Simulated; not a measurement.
C3H10SSi (`CCS[SiH2]C`), charge 0, multiplicity 1.

**Question.** Give a relaxed structure at PBE0-D4/def2-TZVP. (Best estimate.)

**Answer.** Computed: 
Cartesian coordinates in Å:
```
C -2.285 0.863 -0.198
C -1.483 0.506 1.036
S 0.294 0.902 0.905
Si 0.972 -0.688 -0.340
C 2.835 -0.613 -0.381
H -2.180 1.922 -0.437
H -3.346 0.649 -0.035
H -1.956 0.290 -1.067
H -1.827 1.076 1.901
H -1.584 -0.552 1.287
H 0.423 -0.583 -1.721
H 0.483 -1.978 0.227
H 3.173 0.343 -0.786
H 3.232 -1.410 -1.013
H 3.250 -0.728 0.623
```
This is one stationary point; other conformers may exist.

Wall time of a run on this molecule (15 atoms): PBE0-D4/def2-TZVP relaxation, 19 s. It ran on one NVIDIA H100 GPU, with 2 threads of AMD EPYC 7R13. The host and GPU were shared, so the time is rough. The program was a development build.
